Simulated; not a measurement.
The nuclear charge of neutral nobelium is varied continuously with 102 electrons held in [Rn] 5f14 7s2. All-electron calculation, scalar-relativistic Kohn-Sham, r2SCAN, spin-polarised, spherical densities, finite nucleus; meta-GGA in the generalised Kohn-Sham scheme; Fermi nuclear charge, rms radius 5.9 fm (estimated from 0.836 A^(1/3) + 0.57 fm). Program: a radial shooting solver on a logarithmic mesh with Libxc functionals. By the Hellmann-Feynman theorem dE/dZ = E(electron-nucleus)/Z, the electronic potential at the nucleus (averaged over a nucleus of fixed radius). The scalar-relativistic energy here is not variational (the density holds large components alone), so the two differ by a part that grows with Z.

| Z | E (hartree) | E(electron-nucleus)/Z (hartree) | HOMO | e(HOMO) (eV) | <r> HOMO (bohr) |
|---|---|---|---|---|---|
| 101.8 | -36358.0142 | -923.630 | 7s | -2.983 | 4.005 |
| 101.9 | -36451.9674 | -925.310 | 7s | -3.586 | 3.907 |
| 102 | -36546.0950 | -926.992 | 7s | -4.212 | 3.817 |
| 102.1 | -36640.3973 | -928.675 | 7s | -4.861 | 3.735 |
| 102.2 | -36734.8745 | -930.360 | 7s | -5.530 | 3.660 |
| 102.3 | -36829.5268 | -932.048 | 7s | -6.218 | 3.590 |
| 102.4 | -36924.3544 | -933.737 | 7s | -6.926 | 3.524 |
| 102.5 | -37019.3576 | -935.429 | 7s | -7.651 | 3.463 |
| 102.6 | -37114.5367 | -937.123 | 7s | -8.394 | 3.406 |
| 102.7 | -37209.8918 | -938.820 | 7s | -9.154 | 3.352 |
| 102.8 | -37305.4233 | -940.519 | 7s | -9.930 | 3.302 |
| 102.9 | -37401.1314 | -942.220 | 7s | -10.722 | 3.253 |
| 103 | -37497.0163 | -943.924 | 7s | -11.528 | 3.208 |

The central difference of E at Z = 102 is -942.150 hartree, to compare with the third column; the second derivative is -17.5 hartree.

Cost: 13 timed runs behind this took 0.4 to 0.46 s of wall time each (median 0.45 s), on one thread (processor not recorded).
